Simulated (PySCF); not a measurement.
Isomers of C5H13FN2Si.

All values: PBE0/pcSseg-1 (PySCF) at GFN2-xTB geometries, gas phase, one conformer each.

Question: Rank by HOMO–LUMO gap, lowest first.
A. `[NH2:1][CH2:2][C@@H:3]1[CH2:4][CH2:5][C@@H:6]1[NH:7][SiH2:8][F:9]` with H–N1–C2–C3 177° and -64°, N1–C2–C3–C4 54°, C5–C6–N7–Si8 93°, C6–N7–Si8–F9 48°, C2–C3–C4–C5 -108°, C3–C4–C5–C6 -10°, C4–C5–C6–N7 131°, C2–C3–C6–C5 108°
B. `[CH3:1][C@:2]1([CH2:3][CH2:4][F:5])[CH2:6][NH:7][SiH2:8][NH:9]1` with C1–C2–C3–C4 -172°, C2–C3–C4–F5 88°, C1–C2–C6–N7 -143°, C2–C6–N7–Si8 27°, C6–N7–Si8–N9 -17°, N7–Si8–N9–C2 1°
C. `[NH2:1][Si@H:2]([F:3])[NH:4][CH2:5][CH:6]1[CH2:7][CH2:8][CH2:9]1` with H–N1–Si2–F3 178° and -42°, N1–Si2–N4–C5 -67°, Si2–N4–C5–C6 88°, N4–C5–C6–C7 177°, C5–C6–C7–C8 -130°, C6–C7–C8–C9 10°, C7–C8–C9–C6 -10°, C5–C6–C9–C8 130°

Answer: B (6.99 eV), A (7.48 eV), C (7.61 eV).

Question: Rank by LUMO energy, lowest first.
A. `[NH2:1][Si@H:2]([F:3])[NH:4][CH2:5][CH:6]1[CH2:7][CH2:8][CH2:9]1` with H–N1–Si2–F3 178° and -42°, N1–Si2–N4–C5 -67°, Si2–N4–C5–C6 88°, N4–C5–C6–C7 177°, C5–C6–C7–C8 -130°, C6–C7–C8–C9 10°, C7–C8–C9–C6 -10°, C5–C6–C9–C8 130°
B. `[CH3:1][C@:2]1([CH2:3][CH2:4][F:5])[CH2:6][NH:7][SiH2:8][NH:9]1` with C1–C2–C3–C4 -172°, C2–C3–C4–F5 88°, C1–C2–C6–N7 -143°, C2–C6–N7–Si8 27°, C6–N7–Si8–N9 -17°, N7–Si8–N9–C2 1°
C. `[NH2:1][CH2:2][C@@H:3]1[CH2:4][CH2:5][C@@H:6]1[NH:7][SiH2:8][F:9]` with H–N1–C2–C3 177° and -64°, N1–C2–C3–C4 54°, C5–C6–N7–Si8 93°, C6–N7–Si8–F9 48°, C2–C3–C4–C5 -108°, C3–C4–C5–C6 -10°, C4–C5–C6–N7 131°, C2–C3–C6–C5 108°

Answer: B (0.64 eV), A (0.80 eV), C (0.97 eV).

All values together:

```tsv
SMILES	μ (D)	HOMO (eV)	LUMO (eV)	lowest IAO charge (e)	highest IAO charge (e)	lowest Hirshfeld charge (e)	highest Hirshfeld charge (e)
N[Si@H](F)NCC1CCC1	2.70	-6.81	0.80	-0.873 (N)	+1.400 (Si)	-0.327 (N)	+0.474 (Si)
C[C@]1(CCF)CN[SiH2]N1	1.63	-6.34	0.64	-0.699 (N)	+1.011 (Si)	-0.248 (N)	+0.394 (Si)
CC[Si@@H]1NC[C@H](CF)N1	1.82	-6.47	0.95	-0.697 (N)	+1.143 (Si)	-0.257 (N)	+0.416 (Si)
NC[C@@H]1CC[C@@H]1N[SiH2]F	3.98	-6.51	0.97	-0.696 (N)	+1.186 (Si)	-0.251 (N)	+0.437 (Si)
```

Conformers: `[NH2:1][Si@H:2]([F:3])[NH:4][CH2:5][CH:6]1[CH2:7][CH2:8][CH2:9]1` with H–N1–Si2–F3 178° and -42°, N1–Si2–N4–C5 -67°, Si2–N4–C5–C6 88°, N4–C5–C6–C7 177°, C5–C6–C7–C8 -130°, C6–C7–C8–C9 10°, C7–C8–C9–C6 -10°, C5–C6–C9–C8 130°; `[CH3:1][C@:2]1([CH2:3][CH2:4][F:5])[CH2:6][NH:7][SiH2:8][NH:9]1` with C1–C2–C3–C4 -172°, C2–C3–C4–F5 88°, C1–C2–C6–N7 -143°, C2–C6–N7–Si8 27°, C6–N7–Si8–N9 -17°, N7–Si8–N9–C2 1°; `[CH3:1][CH2:2][Si@@H:3]1[NH:4][CH2:5][C@H:6]([CH2:7][F:8])[NH:9]1` with C1–C2–Si3–N4 -178°, C5–C6–C7–F8 63°, C2–Si3–N4–C5 -115°, Si3–N4–C5–C6 -21°, N4–C5–C6–C7 156°, C5–C6–N9–Si3 -35°; `[NH2:1][CH2:2][C@@H:3]1[CH2:4][CH2:5][C@@H:6]1[NH:7][SiH2:8][F:9]` with H–N1–C2–C3 177° and -64°, N1–C2–C3–C4 54°, C5–C6–N7–Si8 93°, C6–N7–Si8–F9 48°, C2–C3–C4–C5 -108°, C3–C4–C5–C6 -10°, C4–C5–C6–N7 131°, C2–C3–C6–C5 108°.

Run times: 4 timed runs behind this (PBE0/pcSseg-1 NMR shielding; inputs of 22 atoms) needed 54 s to 1.9 min of wall time each, on one thread of various Arm Neoverse and Intel Xeon processors. The hosts were shared with other jobs.
